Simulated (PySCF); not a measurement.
C2HCl3, SMILES ClC=C(Cl)Cl. Atoms are numbered in the order given.

```xyz
6

Cl     0.3468     2.2486     0.0000
C      0.9163     0.6378     0.0000
C      0.1102    -0.4320     0.0000
Cl    -1.5979    -0.3309     0.0000
Cl     0.7712    -2.0205     0.0000
H      1.9999     0.5134     0.0000
```

The structure is a stationary point at PBE0-D3(BJ)/def2-SVP.

Level of theory: PBE/def2-TZVP (PySCF).

ESP charges are fitted to the potential on shells at 1.4 to 2.0 van der Waals radii. Atomic charges (e):

```tsv
atom	ESP fit	IAO	meta-Löwdin
Cl1	-0.01	0.04	0.01
C2	-0.15	-0.22	-0.17
C3	-0.04	-0.09	-0.04
Cl4	0.03	0.05	0.02
Cl5	-0.01	0.03	0.01
H6	0.18	0.19	0.16
```

Computed Mayer and Wiberg (Löwdin basis) orders of the bonds:
| bond | Mayer | Wiberg |
|---|---|---|
| Cl1–C2 | 1.19 | 1.80 |
| C2–C3 | 1.74 | 2.05 |
| C3–Cl4 | 1.21 | 1.79 |
| C3–Cl5 | 1.13 | 1.75 |
| C2–H6 | 0.94 | 0.86 |
